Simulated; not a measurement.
Reactions of CH$_{8}$S$_{2}$Si$_{2}$ (`[SiH3][SiH2]SCS`).

Gas-phase electronic energies from the program, PBE0-D4/def2-TZVP geometries. CCSD(T)/CBS adds triple-zeta CCSD(T) − MP2 to the extrapolated MP2 energy (def2 sets, frozen cores). This one scheme is used for every species. Functionals use def2-TZVPP. Elements past krypton have def2 core potentials. For Br, Ga, In outer-core shells are correlated without core-valence functions, which leaves a few kJ/mol of doubt a bond. Scalar relativity is left out up to krypton. Each species was taken in one conformer, which may not be the lowest.

```json
{"reaction": "`[SiH3][SiH2]SCS` + `BN(C)[SiH3]` → `BN(C)[SiH2][SiH3]` + `[SiH3]SCS`", "r2SCAN-D4 (kJ/mol)": "4", "HF/CBS(def2) (kJ/mol)": "1", "CCSD(T)/CBS(def2) (kJ/mol)": "5"}
{"reaction": "`[SiH3][SiH2]SCS` + `BBN` → `[SiH3]SCS` + `BB(N)[SiH3]`", "r2SCAN-D4 (kJ/mol)": "12", "HF/CBS(def2) (kJ/mol)": "13", "CCSD(T)/CBS(def2) (kJ/mol)": "14"}
{"reaction": "`[SiH3][SiH2]SCS` + `BC(=C)Cl` → `C=C(Cl)[SiH2][SiH3]` + `BSCS`", "r2SCAN-D4 (kJ/mol)": "-25", "HF/CBS(def2) (kJ/mol)": "-16", "CCSD(T)/CBS(def2) (kJ/mol)": "-21"}
{"reaction": "`[SiH3][SiH2]SCS` + `OP[SiH3]` → `OP[SiH2][SiH3]` + `[SiH3]SCS`", "r2SCAN-D4 (kJ/mol)": "-2", "HF/CBS(def2) (kJ/mol)": "-7", "CCSD(T)/CBS(def2) (kJ/mol)": "-1"}
{"reaction": "`[SiH3][SiH2]SCS` + `[OH][In]([OH])[OH]` → `[OH][In]([OH])[O][SiH3]` + `[SiH3]SCS`", "r2SCAN-D4 (kJ/mol)": "-87", "HF/CBS(def2) (kJ/mol)": "-134", "CCSD(T)/CBS(def2) (kJ/mol)": "-96"}
{"reaction": "`[SiH3][SiH2]SCS` + `C=C=N` → `C=C=NCS` + `[SiH3][SiH2]S`", "r2SCAN-D4 (kJ/mol)": "14", "HF/CBS(def2) (kJ/mol)": "-10", "CCSD(T)/CBS(def2) (kJ/mol)": "14"}
{"reaction": "`[SiH3][SiH2]SCS` + `[CH3][AlH][O]C[SiH3]` → `[CH3][AlH][O][SiH2][SiH3]` + `[SiH3]CSCS`", "r2SCAN-D4 (kJ/mol)": "-100", "HF/CBS(def2) (kJ/mol)": "-124", "CCSD(T)/CBS(def2) (kJ/mol)": "-109"}
{"reaction": "`[SiH3][SiH2]SCS` + `[OH][Al]([OH])[Br]` → `[OH][Al]([Br])[O][SiH3]` + `[SiH3]SCS`", "r2SCAN-D4 (kJ/mol)": "-94", "HF/CBS(def2) (kJ/mol)": "-143", "CCSD(T)/CBS(def2) (kJ/mol)": "-102"}
{"reaction": "`[SiH3][SiH2]SCS` + propane → `CC[SiH2][SiH3]` + `CSCS`", "r2SCAN-D4 (kJ/mol)": "69", "HF/CBS(def2) (kJ/mol)": "64", "CCSD(T)/CBS(def2) (kJ/mol)": "70"}
{"reaction": "`[SiH3][SiH2]SCS` + `[SiH3][CH2][GaH2]` → `[SiH3][SiH2][CH2][GaH2]` + `[SiH3]SCS`", "r2SCAN-D4 (kJ/mol)": "2", "HF/CBS(def2) (kJ/mol)": "-3", "CCSD(T)/CBS(def2) (kJ/mol)": "3"}
```

Largest T1 diagnostic: 0.017, for `[OH][In]([OH])[OH]`.

Wall-clock times of runs on species here (6 to 15 atoms): PBE0-D4/def2-TZVPP single point (26 runs), 0.6 to 6 s each on 2 to 4 threads; r2SCAN-D4/def2-TZVPP single point (26 runs), 1.2 to 9 s each on 2 to 4 threads; PBE0-D4/def2-TZVP relaxation (26 runs), 7.5 s to 2.1 min each on 2 to 4 threads; CCSD(T)/def2-TZVPP single point (26 runs), 4.2 s to 18 min each on 2 to 4 threads, plus one NVIDIA H100 GPU for one of the runs; PBE0-D4/def2-TZVP vibrational analysis (20 runs), 15 s to 4.6 min each on 2 to 4 threads. They ran on various AMD EPYC, Arm Neoverse and Intel Xeon processors (where recorded). Some hosts and some GPUs were shared, so the times are rough. The program was a development build.
